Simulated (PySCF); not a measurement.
Removing the step error of a finite difference

System: C5H12Be (SMILES [CH3][Be][C](C)(C)C), singlet, geometry from GFN2-xTB (such geometries of metal compounds can be far from the true shape), atoms displaced at random by about 0.08 Å a coordinate. Level: HF/STO-3G, gradient run with PySCF. Sums are taken with unrounded values, so a last digit can differ.

Central differences of the energy along z of atom 3 gave a gradient component of -0.020541 Eh/bohr at step 0.05 and -0.019483 Eh/bohr at step 0.2 (atomic units).

Extrapolate to zero step.

The leading error of a symmetric difference goes as h², so A(h) = A0 + c h². Then c = (-0.019483 - (-0.020541))/(0.2² - 0.05²) = 0.0282 (atomic units) and A0 = -0.020541 - c × 0.05² = -0.020612 Eh/bohr. The analytic value from the same program and level is -0.020613 Eh/bohr: the smaller step missed it by 0.000072, the extrapolation by 0.000001.
